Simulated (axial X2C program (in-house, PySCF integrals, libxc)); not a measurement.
OPaO⁻: the levels of the configuration f(δφ)1 s1 f(π)0

Calculated with an in-house all-electron X2C program for linear molecules (integrals from PySCF): two-component X2C with atomic mean-field Coulomb and Gaunt terms, basis O dyall-v3z, Pa dyall-v3z (cores contracted in-house). Orbitals come from Hartree–Fock averaged over the configuration Pa f(δφ)1 s1 f(π)0; CI then distributes these electrons over the f(δφ), s, f(π) shells of Pa.

O–Pa–O held linear, both bonds 1.910 Å (near the minimum of the configuration average).

Lowest levels of this model:

```csv
Ω,energy (cm⁻¹),g∥,configuration
2,0,2.14,100% f(δφ)1 s1
3,342,6.17,100% f(δφ)1 s1
1,2448,0.05,100% f(δφ)1 s1
2,2694,4.05,100% f(δφ)1 s1
4,4362,10.00,100% f(δφ)1 s1
3,4869,6.04,100% f(δφ)1 s1
3,6100,7.79,100% f(δφ)1 s1
2,6357,3.86,100% f(δφ)1 s1
0,13616,0.00,100% s2
```

g∥ is the magnitude of 2⟨Lz + ge Sz⟩ for the +Ω component.

Problem. From Ω and g∥ of the lowest level, whose 2⟨Lz + ge Sz⟩ is positive, find ⟨Sz⟩ and ⟨Lz⟩ (ge = 2.0023).

Solution. Ω = ⟨Lz⟩ + ⟨Sz⟩ = 2 and ⟨Lz⟩ + ge⟨Sz⟩ = 1.070, so ⟨Sz⟩ = -0.93 and ⟨Lz⟩ = 2.93.

Occupations of the active spinors in the lowest level by ω, shell by shell in order of energy: -7/2: 0.00; -5/2: 0.00 0.00; -3/2: 0.00 0.00; -1/2: 1.00 0.00; 1/2: 0.00 0.00; 3/2: 0.00 0.00; 5/2: 0.97 0.03; 7/2: 0.00. The leading determinant has weight 0.97 among 10.

This point took 4.7 s on 1 thread of Arm Neoverse V2, with other jobs on the host.

Dynamic correlation is missing, so gaps between terms are too wide and other configurations may lie lower; the lowest level listed is that of this model, not necessarily the ground state. At most 6 roots were kept for each Ω > 0 (twice that for Ω = 0) within 3.5 eV of the lowest, so higher up levels can be missing between those listed; levels with Ω > 0 are doubly degenerate and listed once, Ω = 0 levels singly. States that fill the shells left empty in the average are placed too high. For an anion, levels above electron detachment are held by the basis set. The molecule was held linear; bending was not examined.
